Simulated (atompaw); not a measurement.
# Ra (Z = 88): PAW (atompaw) pseudisation with LDA (PW92), scalar-relativistic reference atom.

Input for atompaw 4.2.0.5:

```
Ra 88
LDA-PW scalarrelativistic loggrid 2001 logderivrange -3 5 201
7 7 6 4 0 0
7 0 1.5
7 1 0
6 2 0
0 0 0
c
c
c
c
c
c
v
c
c
c
c
v
v
c
c
c
v
c
3
3.00 2.85 2.15 1.60
y
1.7
n
n
y
0.95
n
y
0.5
n
modrrkj vanderbiltortho sinc
bessel
3.00
3.00
3.00
3.00
3.00
3.00
3.00
PWSCFOUT
UPFDX 0.0125d0 UPFXMIN -7.d0 UPFZMESH 88.d0
END
```

Command:

```bash
atompaw < Ra.input > Ra.log
```

Output (summary file):

```
[... start of the log left out ...]
 PAW parameters:
       lmax =            3
         rc =    3.0148020275862750
        irc =         1527
   rc_shape =    2.8525116860106885
    rc_vloc =    2.1630671760539535
    rc_core =    1.6065690974946263
   Vloc: truncated form - Vps(r)=A.sin(qr)/r for r<rc
   Projector type: modified RKKJ projectors + Vanderbilt ortho.
   Sinc^2 compensation charge shape zeroed at   2.8525E+00

 Number of basis functions     7
 No.   n  nodes  l      Energy         Cp coeff         Occ
  1    7    6    0   -0.4130538E+00 -0.5962279E+04  0.1500000E+01
  2  999    7    0    0.1700000E+01 -0.7424453E+02  0.0000000E+00
  3    6    4    1   -0.1427165E+01  0.3824034E+02  0.6000000E+01
  4    7    5    1   -0.2090134E+00  0.2192344E+03  0.0000000E+00
  5    6    3    2   -0.2773198E+00 -0.7314394E+01  0.0000000E+00
  6  999    4    2    0.9500000E+00  0.1021327E-01  0.0000000E+00
  7  999    1    3    0.5000000E+00  0.4324118E-01  0.0000000E+00

 Eigenvalues of overlap operator (in the basis of projectors):
    1       -1.09085556E-02
    2        1.27966881E-01
    3        2.42852937E+00
    4        3.92852702E+00
    5        7.28377741E+00
    6        7.88881100E+01
    7        8.96560771E+10

The overlap operator has at least one negative eigenvalue!
It might be not positive definite...
Program is stopping.
This probably means that your projectors are too similar
or that your PAW basis is incomplete.
Advice: try to change your input parameters (f.i. : reference energies).
```

The run stopped because the overlap operator built from these waves and projectors is not positive definite.

The run took about 44 s on one core of a shared server CPU.
